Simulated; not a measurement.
Reactions of Ge3H14Si3 (`[SiH3][SiH2][GeH2][GeH2][SiH2][GeH3]`).

Isolated molecules relaxed with PBE0-D4/def2-TZVP; ΔE leaves out vibrations. CBS: MP2 limit from def2 TZ/QZ plus the TZ coupled-cluster correction, frozen cores. This one scheme is used for every species. DFT in def2-TZVPP. For Ge outer-core shells are correlated without core-valence functions, which leaves a few kJ/mol of doubt a bond. Scalar relativity is left out up to krypton. One conformer a species, not always the lowest.

```json
{"reaction": "`[SiH3][SiH2][GeH2][GeH2][SiH2][GeH3]` + `[SiH3]C1C=N1` → `[SiH3][SiH2][GeH2][GeH2][SiH2][SiH3]` + `[GeH3][CH]1C=N1`", "CCSD(T)/CBS(def2) (eV)": "0.28"}
{"reaction": "`[SiH3][SiH2][GeH2][GeH2][SiH2][GeH3]` + `B[SiH2]N` → `B[SiH2]N[SiH3]` + `[SiH3][GeH2][GeH2][SiH2][GeH3]`", "CCSD(T)/CBS(def2) (eV)": "?"}
{"reaction": "`[SiH3][SiH2][GeH2][GeH2][SiH2][GeH3]` → `[SiH3][GeH2][GeH2][SiH2][SiH2][GeH3]`", "CCSD(T)/CBS(def2) (eV)": "-0.01"}
{"reaction": "`[SiH3][SiH2][GeH2][GeH2][SiH2][GeH3]` + `N[SiH2]F` → `F[SiH2]N[SiH2][SiH3]` + `[GeH3][SiH2][GeH2][GeH3]`", "CCSD(T)/CBS(def2) (eV)": "-0.12"}
{"reaction": "`[SiH3][SiH2][GeH2][GeH2][SiH2][GeH3]` + `[SiH3][GeH2][SiH2][GeH2][SiH3]` → `[SiH3][GeH2][SiH2][SiH2][GeH3]` + `[SiH3][SiH2][GeH2][GeH2][GeH2][SiH3]`", "CCSD(T)/CBS(def2) (eV)": "0.01"}
{"reaction": "`[SiH3][SiH2][GeH2][GeH2][SiH2][GeH3]` + `O[SiH2][SiH3]` → `O[SiH2][GeH3]` + `[SiH3][SiH2][GeH2][GeH2][SiH2][SiH3]`", "CCSD(T)/CBS(def2) (eV)": "-0.02"}
{"reaction": "`[SiH3][SiH2][GeH2][GeH2][SiH2][GeH3]` + `B[SiH2][GeH3]` → `[GeH3][SiH2][GeH2][SiH2][GeH3]` + `[BH2][GeH2][SiH2][SiH3]`", "CCSD(T)/CBS(def2) (eV)": "0.06"}
{"reaction": "`[SiH3][SiH2][GeH2][GeH2][SiH2][GeH3]` + `CO[SiH2][SiH3]` → `CO[SiH2][GeH3]` + `[SiH3][SiH2][GeH2][GeH2][SiH2][SiH3]`", "CCSD(T)/CBS(def2) (eV)": "0.00"}
{"reaction": "`[SiH3][SiH2][GeH2][GeH2][SiH2][GeH3]` + SiH₄ → `[SiH3][GeH2][GeH2][SiH2][GeH3]` + `[SiH3][SiH3]`", "CCSD(T)/CBS(def2) (eV)": "?"}
{"reaction": "`[SiH3][SiH2][GeH2][GeH2][SiH2][GeH3]` + H₂ → `[GeH3][SiH2][GeH3]` + `[SiH3][SiH2][GeH3]`", "CCSD(T)/CBS(def2) (eV)": "?"}
```

Problem. Fill in the missing values. (An estimate is asked.)

Solution. The program gave: `[SiH3][SiH2][GeH2][GeH2][SiH2][GeH3]` + `B[SiH2]N` → `B[SiH2]N[SiH3]` + `[SiH3][GeH2][GeH2][SiH2][GeH3]`: -0.45 eV; `[SiH3][SiH2][GeH2][GeH2][SiH2][GeH3]` + SiH₄ → `[SiH3][GeH2][GeH2][SiH2][GeH3]` + `[SiH3][SiH3]`: +0.10 eV; `[SiH3][SiH2][GeH2][GeH2][SiH2][GeH3]` + H₂ → `[GeH3][SiH2][GeH3]` + `[SiH3][SiH2][GeH3]`: +0.34 eV.

Largest T1 diagnostic: 0.013, for `[BH2][GeH2][SiH2][SiH3]`.

Wall times of runs on species here (2 to 20 atoms): PBE0-D4/def2-TZVPP single point (26 runs), 0.05 to 7 s each on 2 to 6 threads, plus one NVIDIA H100 GPU for 9 of the runs; PBE0-D4/def2-TZVP relaxation (26 runs), 0.15 s to 2.5 min each on 2 to 6 threads, plus one NVIDIA H100 GPU for 9 of the runs; CCSD(T)/def2-TZVPP single point (26 runs), 0.1 s to 4.6 min each on 2 to 6 threads, plus one NVIDIA H100 GPU for 10 of the runs; PBE0-D4/def2-TZVP vibrational analysis (16 runs), 0.15 s to 5.2 min each on 2 to 4 threads, plus one NVIDIA H100 GPU for one of the runs. They ran on various AMD EPYC, Arm Neoverse and Intel Xeon processors (where recorded). Some hosts and some GPUs were shared, so the times are rough. The program was a development build.
